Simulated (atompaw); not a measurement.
Lr: PAW (atompaw) pseudisation with PBE, scalar-relativistic reference atom.

| Quantity | Value |
| --- | --- |
| Element | lawrencium (Lr) |
| Generator | atompaw 4.2.0.5 |
| Type | PAW |
| Functional | PBE |
| Relativity | scalar-relativistic |
| Frozen core | [Xe] 4f14 5d10 |
| Valence charge | 25 |
| Reference configuration | 5f13 6s2 6p6 6d1 7s2 7p1 |
| Partial waves | 6s (bound): rc 1.54 bohr; 7s (bound): rc 1.66 bohr; 6p (bound): rc 2.24 bohr; 7p (bound): rc 2.72 bohr; 6d (bound): rc 2.72 bohr; 6d channel at 0.45 Ry: rc 2.72 bohr; 5f (bound): rc 1.60 bohr; 5f channel at -1.05 Ry: rc 1.60 bohr |
| Local potential | bessel scheme, radius 2.60 bohr |
| Core correction | smooth core density matched at 2.08 bohr |
| Augmentation charge | sinc compensation charge, radius 2.66 bohr; PAW radius 2.72 bohr; waves and projectors: custom polynom2 7 10 vanderbiltortho |

Estimate the cutoffs (Ry, on a coarse ladder) from which the occupation-weighted sum of valence levels, in a spherical-Bessel basis at the reference potential, stays within 10 and 1 mRy of its value at 400 Ry.

over 300 Ry and over 300 Ry.

Does the potential have ghost states?

No extra level below or beside the all-electron valence levels (s, p, d, f tested).

Is the overlap operator S = 1 + Σ q|β⟩⟨β| positive definite (Bessel basis up to 400 Ry)?

Yes: its lowest eigenvalue is 0.42 (s channel).

Which valence shell sets the plane-wave cutoff?

5f: its level needs 300 Ry to come within 1 mRy, against 35 Ry for 6d.

Time and hardware: the atompaw run behind this needed 11 s on one thread (processor not recorded).
